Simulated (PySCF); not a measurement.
Sb(Me)2(TeH) (C₂H₇SbTe), SMILES [CH3][Sb]([CH3])[TeH]. Geometry: PBE-D3(BJ)/def2-SVP. The structure was generated by enumeration; whether it is a known compound was not checked. The def2 effective core potentials stand for the cores of Sb, Te; spin–orbit coupling is left out.

Problem. Give the equilibrium geometry at PBE-D3(BJ)/def2-SVP (PySCF confirms it by a frequency run) as Cartesian coordinates in Å, and its point group. (The exact figures need the calculation; the answer reports its results.)

Solution. point group Cs.
```xyz
11

Sb    -1.1230    -0.4462     0.0000
C     -1.6170     0.9818     1.5972
H     -1.2496     0.5893     2.5639
H     -2.7187     1.0956     1.6397
H     -1.1524     1.9655     1.3955
C     -1.6170     0.9818    -1.5972
H     -1.2496     0.5893    -2.5639
H     -1.1524     1.9655    -1.3955
H     -2.7187     1.0956    -1.6397
Te     1.6333     0.1003     0.0000
H      1.9857    -1.5440     0.0000
```
Charge 0, spin multiplicity 1.
